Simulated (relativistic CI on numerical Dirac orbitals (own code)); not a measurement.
Calculated levels, Pa⁴⁶⁺

Method of calculation: Dirac-Coulomb-Breit CI, KLI orbitals optimised for each configuration, model QED, unscaled Slater integrals (own radial code, finite nucleus).

Configurations in the expansion (outside the closed core [Ar] 3d10): 4s2 4p6 4d9, 4s2 4p6 4d8 4f, 4s2 4p5 4d10, 4s2 4p5 4d9 4f, 4s 4p6 4d10, 4s 4p6 4d9 4f, 4s2 4p6 4d8 5s, 4s2 4p6 4d7 4f 5s, 4s2 4p6 4d8 5p, 4s2 4p5 4d9 5s, 4s2 4p6 4d8 5f, 4s2 4p6 4d7 5s 5p, 4p6 4d10 4f, 4s2 4p5 4d9 5d, 4s 4p6 4d9 5s, 4s2 4p6 4d8 6p, 4p6 4d10 5p, 4p6 4d9 4f2, 4p6 4d8 4f3, 4p5 4d10 4f2, 4p5 4d9 4f3, 4p6 4d8 4f2 5s, 4p6 4d10 5s, 4p5 4d10 4f 5s, 4p6 4d9 5s2, 4p6 4d8 4f 5s2, 4p5 4d10 5s2, 4p5 4d9 4f 5s2. Double excitations out of closed p, d and f shells are left out; levels of such configurations are missing from the list, as are those of other unlisted configurations, and high levels can miss mixing partners. These lack a partner that the ground configuration has and come out too high: 4s2 4p6 4d8 5p, 4s2 4p5 4d9 5s, 4s2 4p6 4d8 5f, 4s2 4p5 4d9 5d, 4s2 4p6 4d8 6p.

The lowest level is 4s2 4p6 4d9 2D_5/2, with 100 % of that term; Hund's rules for 4s2 4p6 4d9 give 2D with J = 5/2, in agreement.

```tsv
No.	Configuration	Term	J	E (cm⁻¹)	%	Next component (%)	Landé g	Lifetime (s)
1	4s2 4p6 4d9	2D	5/2	0	100		1.193	
2	4s2 4p6 4d9	2D	3/2	417365	100		0.792	8.58e-07
3	4s2 4p6 4d8 4f	2F°	5/2	2207296	28	28 4F°	1.135	1.13e-09
4	4s2 4p6 4d8 4f	4P°	3/2	2216109	33	18 4D°	1.463	6.54e-10
5	4s2 4p6 4d8 4f	4F°	7/2	2226823	43	16 4D°	1.166	3.76e-09
6	4s2 4p6 4d8 4f	2I°	13/2	2253895	44	33 4I°	1.068	
7	4s2 4p6 4d8 4f	4G°	9/2	2262403	35	20 4F°	1.120	1.66e-04
8	4s2 4p6 4d8 4f	2F°	5/2	2262784	37	20 4D°	1.111	1.19e-09
9	4s2 4p6 4d8 4f	4H°	11/2	2278063	39	27 2H°	1.102	5.69e-03
10	4s2 4p6 4d8 4f	2G°	7/2	2299500	33	23 4F°	1.087	2.18e-09
11	4s2 4p6 4d8 4f	2D°	3/2	2306569	50	20 4D°	0.912	1.21e-09
12	4s2 4p5 4d10	2P°	3/2	2319522	54	24 4s2 4p6 4d8 4f 2P°	1.246	2.54e-11
13	4s2 4p6 4d8 4f	2H°	9/2	2328584	37	23 2G°	1.028	1.90e-04
14	4s2 4p6 4d8 4f	2P°	1/2	2336716	49	46 4D°	0.427	1.23e-08
15	4s2 4p6 4d8 4f	4I°	15/2	2348472	84	16 2K°	1.172	9.32e-05
16	4s2 4p6 4d8 4f	2P°	1/2	2350962	48	28 2S°	1.277	9.49e-10
17	4s2 4p6 4d8 4f	2G°	9/2	2357662	53	29 4F°	1.147	5.57e-06
18	4s2 4p6 4d8 4f	4H°	13/2	2372282	70	27 2I°	1.175	7.68e-05
19	4s2 4p6 4d8 4f	2F°	7/2	2393447	47	22 4D°	1.129	1.41e-09
20	4s2 4p6 4d8 4f	2H°	11/2	2399071	46	45 4G°	1.154	3.75e-05
21	4s2 4p6 4d8 4f	2F°	5/2	2401743	45	20 4G°	0.950	1.16e-08
22	4s2 4p6 4d8 4f	2G°	9/2	2439898	45	37 4F°	1.148	2.77e-05
23	4s2 4p6 4d8 4f	4G°	11/2	2464293	49	41 2H°	1.158	2.64e-05
24	4s2 4p6 4d8 4f	2D°	5/2	2467333	41	29 2F°	1.072	4.44e-10
25	4s2 4p6 4d8 4f	2D°	3/2	2481798	35	34 2P°	1.175	2.75e-11
26	4s2 4p6 4d8 4f	2P°	3/2	2488129	20	19 2D°	1.338	3.23e-12
27	4s2 4p6 4d8 4f	4G°	7/2	2505927	29	24 2G°	1.071	2.81e-12
28	4s2 4p6 4d8 4f	2F°	5/2	2514003	24	24 4F°	1.115	2.55e-12
29	4s2 4p6 4d8 4f	2F°	7/2	2538773	48	24 4D°	1.150	3.40e-10
30	4s2 4p6 4d8 4f	4F°	3/2	2602953	77	14 2D°	0.529	1.76e-09
31	4s2 4p6 4d8 4f	4D°	1/2	2632862	45	30 4P°	1.176	1.88e-09
32	4s2 4p6 4d8 4f	4F°	5/2	2637794	37	29 4G°	0.883	1.69e-10
33	4s2 4p6 4d8 4f	4I°	11/2	2657543	61	24 2I°	0.969	6.93e-07
34	4s2 4p6 4d8 4f	4D°	3/2	2659099	37	29 2P°	1.067	1.08e-10
35	4s2 4p6 4d8 4f	4H°	9/2	2663859	46	33 2G°	1.010	7.06e-07
36	4s2 4p6 4d8 4f	4H°	7/2	2669933	34	24 4G°	0.917	1.35e-10
37	4s2 4p6 4d8 4f	2K°	13/2	2682859	78	13 2I°	0.960	2.62e-06
38	4s2 4p6 4d8 4f	2G°	9/2	2700958	33	23 4I°	0.989	1.28e-06
39	4s2 4p6 4d8 4f	2D°	5/2	2704664	39	27 4F°	1.057	1.03e-09
40	4s2 4p6 4d8 4f	4D°	1/2	2715796	59	24 4P°	0.802	4.57e-10
41	4s2 4p6 4d8 4f	2F°	7/2	2725261	49	26 2G°	1.075	7.59e-11
42	4s2 4p6 4d8 4f	4F°	9/2	2748195	46	34 4G°	1.210	1.05e-06
43	4s2 4p6 4d8 4f	4D°	3/2	2755031	54	17 2D°	1.048	9.28e-11
44	4s2 4p6 4d8 4f	2P°	1/2	2762135	35	32 2S°	1.411	1.25e-10
45	4s2 4p6 4d8 4f	2D°	5/2	2764450	27	25 4G°	1.046	6.16e-11
```

Energies count from the lowest computed level; ° marks odd parity; lifetimes are radiative, by E1, M1, E2, M2, E3 decay to levels of this space only; some are left blank where a channel outside the calculation adds to the decay or the decay crosses a small, uncertain gap.

The mean weight of the leading LS term, summed over parents, in these 45 levels is 47 %, and that of the leading jj configuration (from the same eigenvectors) 91 %, so jj coupling describes them better and the LS labels are nominal.

At this charge energies of transitions that change n are usually good to better than 1 %, and those within a shell (Δn = 0) to a few per cent.

LS names give the leading component of a level, which can be under half, so a name can repeat, a term be missing and a line seem to break the LS rules.

Cost: the calculation behind this took 11 s (wall time) on one thread of Intel Xeon Platinum 8259CL (Skylake/Cascade Lake). The host was shared, so the time is rough.
